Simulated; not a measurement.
Reactions of `N[SiH]([SiH3])[SeH]`.

Computed with an electronic-structure code on PBE0-D4/def2-TZVP structures; ΔE is electronic, products minus reactants. CBS: MP2 limit from def2 TZ/QZ plus the TZ coupled-cluster correction, frozen cores. This one scheme is used for every species, atoms too. No spin–orbit coupling; open shells (•) take unrestricted orbitals. Spin–orbit coupling would lower the free atoms: a little for Si; clearly for Se. For Ge, Se outer-core shells are correlated without core-valence functions, so the limit isn't a true one: a few kJ/mol of doubt a bond, and 10 to 20 or more in all where bonds break to atoms. Scalar relativity is left out up to krypton. One conformer a species, not always the lowest.

(1) Order these by ΔE at CCSD(T)/CBS, lowest first. (Estimate.)
A. `N[SiH]([SiH3])[SeH]` + H₂O → `O[SiH]([SiH3])[SeH]` + NH₃
B. `N[SiH]([SiH3])[SeH]` + H₂S → `N[SiH]([SiH3])S` + H₂Se
C. `N[SiH]([SiH3])[SeH]` + H–F → `N[SiH](F)[SeH]` + SiH₄
D. `N[SiH]([SiH3])[SeH]` + `FC1C[SiH2]1` → `FC1([SeH])C[SiH2]1` + `N[SiH2][SiH3]`
E. `N[SiH]([SiH3])[SeH]` + H₂ → `N[SiH2][SiH3]` + H₂Se
F. `N[SiH]([SiH3])[SeH]` + `C[BH][GeH3]` → `C[B]([GeH3])[SeH]` + `N[SiH2][SiH3]`
G. `N[SiH]([SiH3])[SeH]` → 7 H• + N• + Se• + 2 Si•

Largest T1 diagnostic: 0.012, for `C[B]([GeH3])[SeH]`.

Results:

(1) C (-151.5 kJ/mol), A (-42.5 kJ/mol), F (-28.1 kJ/mol), B (+4.7 kJ/mol), E (+54.2 kJ/mol), D (+102.1 kJ/mol), G (+3340.8 kJ/mol).

Wall-clock times of runs on species here (2 to 11 atoms): PBE0-D4/def2-TZVP vibrational analysis (13 runs), 0.15 s to 3.9 min each; PBE0-D4/def2-TZVP relaxation (16 runs), 0.15 to 72 s each. They ran on 2 to 4 threads of various AMD EPYC, Arm Neoverse and Intel Xeon processors (where recorded). Some hosts were shared, and the program was a development build.
